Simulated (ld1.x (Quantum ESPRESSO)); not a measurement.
## Scattering properties, RRKJ potential for berkelium

berkelium (Bk), norm-conserving RRKJ (Kleinman–Bylander form), made with ld1.x (Quantum ESPRESSO) 7.5 (PBE, fully relativistic). Core [Xe] 4f14 5d10, reference 5f9 6s2 6p6 6d1 7s1 7p0. Waves: 6p (bound): rc 2.15 bohr; 6d (bound): rc 2.70 bohr; 5f (bound): rc 1.45 bohr; 6s (bound): rc 2.62 bohr. Local part: the s channel. Core correction: Bessel-smoothed model core inside 0.85 bohr.

Open shells are filled in proportion to 2j + 1 (rel_dist='average').

Occupied shells without a wave of their own: 7s. They enter only through the test configuration that unscreens the potential, and ld1.x also counts them in the model core charge.

The phase is arctan(r·u′/u) with u = r·R(r), unwrapped; energies in Ry, scanned from -6 to 5 Ry. A pole is an energy at which the radial function vanishes at the test radius. The pseudo phase is shifted by a multiple of π to meet the all-electron one at the reference energy, and phase errors are pseudo minus all-electron; the curves can meet again beyond the range given. Levels narrower than the energy grid can be missing from the lists of poles.

```tsv
channel	radius (bohr)	reference energy (Ry)	poles, all-electron	poles, pseudo	unbroken range about the reference energy with phases within 0.05 rad	phase error 1 Ry above the reference energy (rad)
s	2.95	-3.96	-3.92, 2.40	-3.85, 0.54	not even at the reference energy	-3.147
p1/2	2.95	-2.41	-2.31, 3.53	-2.25, 1.83	not even at the reference energy	-0.023
p3/2	2.95	-1.53	-1.27, 4.65	-1.22, 3.22	not even at the reference energy	-0.007
d3/2	2.95	-0.08	0.94	0.95	not even at the reference energy	+0.004
d5/2	2.95	-0.06	1.10	1.10	not even at the reference energy	+0.004
f5/2	2.95	-0.30	-0.23, 4.09	-0.16, 3.65	not even at the reference energy	-0.046
f7/2	2.95	-0.19	-0.11, 4.16	-0.04, 3.69	not even at the reference energy	-0.055
```

A Bessel basis up to 400 Ry misses an occupied level by 1.37 Ry, so cutoffs and ghosts were not judged. The potential misses its own reference levels by up to 3.5 eV, so it is not fit for use. ld1.x takes every shell without a wave as core, so the model core holds the 7s electrons as well and exchange and correlation see them twice. This cancels in the reference configuration, but the file is broken for other ones, and its errors say nothing about a proper core correction.

Phases in the d3/2 channel:

```json
{"E (Ry)": "-6.00", "all-electron": "1.430", "pseudo": "1.430"}
{"E (Ry)": "-5.74", "all-electron": "1.427", "pseudo": "1.427"}
{"E (Ry)": "-5.48", "all-electron": "1.423", "pseudo": "1.423"}
{"E (Ry)": "-5.22", "all-electron": "1.419", "pseudo": "1.419"}
{"E (Ry)": "-4.96", "all-electron": "1.415", "pseudo": "1.415"}
{"E (Ry)": "-4.70", "all-electron": "1.411", "pseudo": "1.411"}
{"E (Ry)": "-4.44", "all-electron": "1.406", "pseudo": "1.406"}
{"E (Ry)": "-4.18", "all-electron": "1.400", "pseudo": "1.400"}
{"E (Ry)": "-3.92", "all-electron": "1.394", "pseudo": "1.394"}
{"E (Ry)": "-3.66", "all-electron": "1.387", "pseudo": "1.388"}
{"E (Ry)": "-3.40", "all-electron": "1.380", "pseudo": "1.380"}
{"E (Ry)": "-3.14", "all-electron": "1.371", "pseudo": "1.371"}
{"E (Ry)": "-2.88", "all-electron": "1.361", "pseudo": "1.361"}
{"E (Ry)": "-2.62", "all-electron": "1.349", "pseudo": "1.350"}
{"E (Ry)": "-2.36", "all-electron": "1.335", "pseudo": "1.336"}
{"E (Ry)": "-2.10", "all-electron": "1.319", "pseudo": "1.319"}
{"E (Ry)": "-1.84", "all-electron": "1.297", "pseudo": "1.298"}
{"E (Ry)": "-1.58", "all-electron": "1.269", "pseudo": "1.271"}
{"E (Ry)": "-1.32", "all-electron": "1.230", "pseudo": "1.233"}
{"E (Ry)": "-1.06", "all-electron": "1.173", "pseudo": "1.179"}
{"E (Ry)": "-0.80", "all-electron": "1.077", "pseudo": "1.089"}
{"E (Ry)": "-0.54", "all-electron": "0.886", "pseudo": "0.916"}
{"E (Ry)": "-0.28", "all-electron": "0.389", "pseudo": "0.484"}
{"E (Ry)": "-0.02", "all-electron": "-0.632", "pseudo": "-0.499"}
{"E (Ry)": "0.24", "all-electron": "-1.197", "pseudo": "-1.148"}
{"E (Ry)": "0.50", "all-electron": "-1.412", "pseudo": "-1.392"}
{"E (Ry)": "0.76", "all-electron": "-1.521", "pseudo": "-1.512"}
{"E (Ry)": "1.02", "all-electron": "-1.590", "pseudo": "-1.588"}
{"E (Ry)": "1.28", "all-electron": "-1.643", "pseudo": "-1.647"}
{"E (Ry)": "1.54", "all-electron": "-1.688", "pseudo": "-1.699"}
{"E (Ry)": "1.80", "all-electron": "-1.733", "pseudo": "-1.752"}
{"E (Ry)": "2.06", "all-electron": "-1.782", "pseudo": "-1.817"}
{"E (Ry)": "2.32", "all-electron": "-1.841", "pseudo": "-1.905"}
{"E (Ry)": "2.58", "all-electron": "-1.921", "pseudo": "-2.049"}
{"E (Ry)": "2.84", "all-electron": "-2.045", "pseudo": "-2.337"}
{"E (Ry)": "3.10", "all-electron": "-2.264", "pseudo": "-2.994"}
{"E (Ry)": "3.36", "all-electron": "-2.705", "pseudo": "-3.811"}
{"E (Ry)": "3.62", "all-electron": "-3.426", "pseudo": "-4.212"}
{"E (Ry)": "3.88", "all-electron": "-3.973", "pseudo": "-4.394"}
{"E (Ry)": "4.14", "all-electron": "-4.243", "pseudo": "-4.493"}
{"E (Ry)": "4.40", "all-electron": "-4.385", "pseudo": "-4.556"}
{"E (Ry)": "4.66", "all-electron": "-4.471", "pseudo": "-4.600"}
{"E (Ry)": "4.92", "all-electron": "-4.529", "pseudo": "-4.634"}
```

Run time: the calculation behind this took 3.6 s on one thread (processor not recorded).
